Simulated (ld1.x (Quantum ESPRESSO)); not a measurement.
Logarithmic derivatives: uranium, TM

uranium, norm-conserving Troullier–Martins (Kleinman–Bylander form), made with ld1.x (Quantum ESPRESSO) 7.5 (PBE, scalar-relativistic). Core [Xe] 4f14 5d10 6s2, reference 5f2.5 6p6 6d1.5 7s2 7p0. Waves: 7s (bound): rc 3.15 bohr; 6d (bound): rc 3.35 bohr; 5f (bound): rc 1.50 bohr; 6p (bound): rc 2.60 bohr. Local part: the p channel. Core correction: a·sin(br)/r model core inside 0.76 bohr.

The phase is arctan(r·u′/u) with u = r·R(r), unwrapped; energies in Ry, scanned from -4 to 5 Ry. A pole is an energy at which the radial function vanishes at the test radius. The pseudo phase is shifted by a multiple of π to meet the all-electron one at the reference energy, and phase errors are pseudo minus all-electron; the curves can meet again beyond the range given. Levels narrower than the energy grid can be missing from the lists of poles.

Question: For each channel, where are the poles, and over which energies does the pseudopotential scatter like the atom?

Answer:

```tsv
channel	radius (bohr)	reference energy (Ry)	poles, all-electron	poles, pseudo	unbroken range about the reference energy with phases within 0.05 rad	phase error 1 Ry above the reference energy (rad)
s	3.66	-0.33	-3.60, 0.90	-0.90, 0.90, 4.15	-0.8 to 1.9	+0.001
p	3.66	-1.78	-1.73, 2.10	-1.73, 1.74	below -0.1	-0.006
d	3.66	-0.20	0.24, 4.00	0.24, 3.61	below 1.3	-0.008
f	3.66	-0.35	-0.32, 2.48	-0.32, 2.49	below 3.8	-0.010
```

Note: ghost state, extra bound levels that the all-electron valence spectrum of the same l lacks: s at -12.4 eV. A true bound ghost makes a file unfit for plane-wave use.

Phases in the s channel:

| E (Ry) | all-electron | pseudo |
| --- | --- | --- |
| -4.00 | 1.415 | 1.420 |
| -3.76 | 1.399 | 1.414 |
| -3.52 | -1.712 | 1.407 |
| -3.28 | -1.734 | 1.399 |
| -3.04 | -1.745 | 1.391 |
| -2.80 | -1.756 | 1.380 |
| -2.56 | -1.768 | 1.368 |
| -2.32 | -1.783 | 1.353 |
| -2.08 | -1.801 | 1.334 |
| -1.84 | -1.824 | 1.310 |
| -1.60 | -1.855 | 1.277 |
| -1.36 | -1.899 | 1.228 |
| -1.12 | -1.966 | 1.143 |
| -0.88 | -2.087 | -1.920 |
| -0.64 | -2.354 | -2.336 |
| -0.40 | -3.080 | -3.078 |
| -0.16 | -4.013 | -4.011 |
| 0.08 | -4.391 | -4.388 |
| 0.32 | -4.550 | -4.546 |
| 0.56 | -4.636 | -4.634 |
| 0.80 | -4.693 | -4.693 |
| 1.04 | -4.736 | -4.739 |
| 1.28 | -4.772 | -4.780 |
| 1.52 | -4.807 | -4.822 |
| 1.76 | -4.844 | -4.874 |
| 2.00 | -4.888 | -4.948 |
| 2.24 | -4.945 | -5.088 |
| 2.48 | -5.031 | -5.492 |
| 2.72 | -5.184 | -6.813 |
| 2.96 | -5.538 | -7.465 |
| 3.20 | -6.406 | -7.651 |
| 3.44 | -7.167 | -7.736 |
| 3.68 | -7.461 | -7.788 |
| 3.92 | -7.594 | -7.825 |
| 4.16 | -7.669 | -7.856 |
| 4.40 | -7.717 | -7.883 |
| 4.64 | -7.751 | -7.910 |
| 4.88 | -7.777 | -7.939 |

The phases are scanned on a grid, which can step over a narrow ghost, so a range of agreement may be shorter than given.

Cost: the calculation behind this took 2.6 s (wall time) on one thread (processor not recorded).
